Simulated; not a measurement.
All-electron atom: Sg12+ in [Rn] 5f8.

Calculated with a radial shooting solver on a logarithmic mesh with Libxc functionals: scalar-relativistic Kohn-Sham, OLYP, spin-polarised, spherical densities, finite nucleus; open shells are filled with parallel spins first (spin-orbit coupling, left out, can overturn this in heavy ions); Fermi nuclear charge, rms radius 5.97 fm (estimated from 0.836 A^(1/3) + 0.57 fm).

Energy parts (hartree):
total: -40422.4647
kinetic: 51219.9375
electron-nucleus: -104886.2599
Hartree: 13860.8931
exchange-correlation: -617.0355

Orbitals (lengths in bohr, moments of r in powers of bohr; r(max) is where P^2 peaks):
| orbital | occ. | eigenvalue (hartree) | <r^2> | r(max) | <1/r> |
|---|---|---|---|---|---|
| 1s down | 1 | -6097.178 | 0.0001702 | 0.006077 | 163.2 |
| 1s up | 1 | -6097.178 | 0.0001702 | 0.006077 | 163.2 |
| 2s up | 1 | -1215.999 | 0.002493 | 0.03814 | 38.56 |
| 2s down | 1 | -1215.996 | 0.002493 | 0.03814 | 38.56 |
| 2p up | 3 | -949.9300 | 0.002455 | 0.03433 | 29.09 |
| 2p down | 3 | -949.9264 | 0.002455 | 0.03433 | 29.09 |
| 3s up | 1 | -327.1412 | 0.01609 | 0.1094 | 13.93 |
| 3s down | 1 | -327.0833 | 0.01609 | 0.1094 | 13.93 |
| 3p up | 3 | -255.4848 | 0.01853 | 0.1161 | 11.35 |
| 3p down | 3 | -255.4215 | 0.01853 | 0.1161 | 11.35 |
| 3d up | 5 | -206.7153 | 0.01568 | 0.09575 | 10.32 |
| 3d down | 5 | -206.6637 | 0.01568 | 0.09574 | 10.32 |
| 4s up | 1 | -96.50357 | 0.07217 | 0.2423 | 6.115 |
| 4s down | 1 | -96.46417 | 0.07218 | 0.2423 | 6.114 |
| 4p up | 3 | -73.21951 | 0.08858 | 0.2665 | 5.121 |
| 4p down | 3 | -73.18478 | 0.08854 | 0.2666 | 5.120 |
| 4d up | 5 | -54.62855 | 0.09541 | 0.2689 | 4.604 |
| 4d down | 5 | -54.58888 | 0.09533 | 0.2690 | 4.604 |
| 4f up | 7 | -36.60364 | 0.08766 | 0.2277 | 4.261 |
| 4f down | 7 | -36.54477 | 0.08756 | 0.2278 | 4.261 |
| 5s up | 1 | -29.81718 | 0.2828 | 0.4863 | 2.882 |
| 5s down | 1 | -29.65250 | 0.2819 | 0.4857 | 2.890 |
| 5p up | 3 | -22.11647 | 0.3676 | 0.5491 | 2.419 |
| 5p down | 3 | -21.91936 | 0.3666 | 0.5482 | 2.425 |
| 5d up | 5 | -15.41249 | 0.4681 | 0.6040 | 2.079 |
| 5d down | 5 | -15.20139 | 0.4679 | 0.6027 | 2.082 |
| 6s up | 1 | -10.75832 | 1.083 | 0.9526 | 1.382 |
| 6s down | 1 | -10.60921 | 1.098 | 0.9566 | 1.368 |
| 5f up | 7 | -9.07898 | 0.6612 | 0.6736 | 1.696 |
| 5f down | 1 | -8.87439 | 0.6695 | 0.6727 | 1.690 |
| 6p up | 3 | -8.37519 | 1.477 | 1.108 | 1.152 |
| 6p down | 3 | -8.27698 | 1.502 | 1.115 | 1.138 |
| 6d up | 0 | -6.20006 | 2.119 | 1.305 | 0.9490 |
| 6d down | 0 | -6.14419 | 2.155 | 1.315 | 0.9378 |
| 7s up | 0 | -5.37997 | 3.655 | 1.810 | 0.7283 |
| 7s down | 0 | -5.34476 | 3.692 | 1.822 | 0.7255 |
| 7p up | 0 | -4.53105 | 4.758 | 2.103 | 0.6302 |
| 7p down | 0 | -4.50173 | 4.810 | 2.116 | 0.6271 |
| 6f up | 0 | -4.27766 | 3.567 | 1.700 | 0.7241 |
| 6f down | 0 | -4.24864 | 3.620 | 1.716 | 0.7199 |

The highest occupied level is 6p down at -225.23 eV. Summed over all electrons, <r^2> = 27.04 bohr^2, which gives a Langevin (diamagnetic) susceptibility term of -21.4 x 10^-6 cm^3/mol. Spin moment in Bohr magnetons: 6. The spin density at the nucleus is -20.5 e/bohr^3 (1s 0.1, 2s -15.9, 3s -83.5, 4s 66.3, 5s -198.3, 6s 210.8).

Cost: the run behind this needed 0.27 s (wall time) on one thread (processor not recorded).
